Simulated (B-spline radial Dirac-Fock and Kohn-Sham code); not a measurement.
**6p1/2 photoionisation of Bh⁵⁺ near threshold**

System: bohrium as Bh⁵⁺, configuration [Rn] 5f14 6d2 (predicted ground configuration). The computed 6p1/2 threshold is 129.9 eV; without correlation, outer thresholds are uncertain by 1 to 2 eV. With an open shell the threshold is an average over the terms of the final ion.

The computed values come from a radial atomic solver: Dirac-Hartree-Slater photoionisation with all multipoles and Dirac-Fock thresholds. Interchannel coupling and autoionising resonances are not included, so magnitudes near threshold are approximate.

```csv
kinetic energy (eV),σ (Mb),β
1.5,0.626,1.97
1.9,0.621,1.97
2.3,0.614,1.97
2.9,0.606,1.97
3.7,0.596,1.96
4.6,0.585,1.96
5.7,0.570,1.95
7.2,0.553,1.94
9.0,0.532,1.93
11.2,0.508,1.92
14.0,0.478,1.90
17.5,0.444,1.88
21.9,0.408,1.86
27.4,0.368,1.82
34.2,0.325,1.78
42.8,0.280,1.73
53.5,0.235,1.67
66.9,0.190,1.59
83.7,0.149,1.50
104.7,0.113,1.39
130.9,0.0828,1.25
163.6,0.0587,1.09
204.6,0.0402,0.90
255.8,0.0268,0.68
319.9,0.0176,0.44
400.0,0.0115,0.22
```

The cross section shows no minimum in this range. It is largest at the lowest energy, 0.626 Mb. β ranges from 0.22 (at 400.0 eV) to 1.97.
